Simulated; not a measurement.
`OB(Cl)CF` + `[GaH3]` → `FC[B](Cl)[GaH2]` + H₂O at 400 K and 1 bar (formal exchange of groups at a B–O bond).

Computed with an electronic-structure code on PBE0-D4/def2-TZVP structures; ΔE is electronic, products minus reactants. CBS: MP2 limit from def2 TZ/QZ plus the TZ coupled-cluster correction, frozen cores. This one scheme is used for every species. For Ga outer-core shells are correlated without core-valence functions, which leaves a few kJ/mol of doubt a bond. Scalar relativity is left out up to krypton. Each species was taken in one conformer, which may not be the lowest.

```tsv
species	CCSD(T)/CBS energy (Eh)	H − E (kJ/mol)	S (J/(mol·K))
`OB(Cl)CF`	-699.48474	159.2	351.3
`[GaH3]`	-1925.70545	64.2	231.8
`FC[B](Cl)[GaH2]`	-2548.76454	159.9	405.0
H₂O	-76.37941	69.8	198.6
```

H − E and S are ideal-gas, rigid-rotor, harmonic terms from PBE0-D4/def2-TZVP, for one conformer and one mirror image of each species. 1 Eh = 2625.50 kJ/mol, R = 8.31446 J/(mol·K).

Task: By hand: ΔE, ΔH, ΔS and ΔG.

Result: ΔE = (-2548.76454) + (-76.37941) − (-699.48474) − (-1925.70545) = 0.04624 Eh = 121.4 kJ/mol. Δ(H − E) = 159.9 + 69.8 − 159.2 − 64.2 = 6.3, so ΔH = 127.7 kJ/mol. ΔS = 405.0 + 198.6 − 351.3 − 231.8 = 20.5 J/(mol·K). ΔG = 127.7 − 400 × (20.5)/1000 = 119.5 kJ/mol.

Task: By hand: the equilibrium constant, and the temperature at which ΔG would vanish if ΔH and ΔS stayed fixed.

Result: log₁₀ K = −ΔG/(RT ln 10) = -15.6. ΔG = 0 at ΔH/ΔS = 6229 K, far beyond where these terms or the molecules hold.

ΔH outweighs TΔS. A doubt of 5 kJ/mol in ΔE shifts log₁₀ K by 0.7 here. Other conformers and mirror images would add mixing entropy, several J/(mol·K) or more a flexible species. Modes under 60 cm⁻¹, often nearly free rotors, make the harmonic entropy too high. These are equilibria of isolated gas molecules and say nothing of rates. Largest T1 diagnostic: 0.013 (customary marks: 0.02 for closed shells, 0.045 for open ones).

Wall-clock times of runs on species here (3 to 9 atoms): PBE0-D4/def2-TZVP relaxation (4 runs), 0.8 to 96 s each; PBE0-D4/def2-TZVP vibrational analysis (4 runs), 0.8 s to 5.1 min each. They ran on 2 to 4 threads of Arm Neoverse V2 or Intel Xeon at 2.5 GHz (where recorded). Some hosts were shared, and the program was a development build.
